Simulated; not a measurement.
No, configuration [Rn] 5f14 7s2.

Calculated with a radial shooting solver on a logarithmic mesh with Libxc functionals: scalar-relativistic Kohn-Sham, PBE, spin-unpolarised, spherical densities, point nucleus.

Energy parts (eV):
part                       energy
total                  -995732.47
kinetic                1239389.83
electron-nucleus      -2584543.60
Hartree                 364993.11
exchange-correlation    -15571.81

Orbitals (lengths in bohr, moments of r in powers of bohr; r(90%) holds 90 % of the orbital's charge):
orbital  occ.  eigenvalue (eV)       <r^4>      <r^2>  r(90%)
1s          2        -150475.3   1.093e-07  0.0001914  0.0217
2s          2        -29314.84  0.00001417   0.002822  0.0763
2p          6        -23253.20  0.00001473   0.002707  0.0770
3s          2        -7631.821   0.0004997    0.01817   0.185
3p          6        -5990.263   0.0006589    0.02052   0.199
3d         10        -4806.771   0.0005179    0.01727   0.188
4s          2        -2053.039    0.009610    0.08212   0.385
4p          6        -1520.321     0.01431    0.09940   0.426
4d         10        -1069.220     0.01751     0.1073   0.450
4f         14        -618.9199     0.01738     0.1006   0.451
5s          2        -473.8361      0.1533     0.3316   0.767
5p          6        -302.3352      0.2665     0.4332   0.882
5d         10        -146.5047      0.5097     0.5824    1.04
6s          2         -64.0069       3.819      1.621    1.72
6p          6         -25.6031       12.08      2.779    2.29
5f         14          -5.7788       5.095      1.409    1.71
7s          2          -4.1279       431.0      16.20    5.63

The highest occupied level is 7s at -4.128 eV. Summed over all electrons, <r^2> = 84.74 bohr^2, which gives a Langevin (diamagnetic) susceptibility term of -67.1 x 10^-6 cm^3/mol. The density falls to 0.001 e/bohr^3 at r = 4.95 bohr.

The run behind this took 0.17 s (wall time) on one thread (processor not recorded).
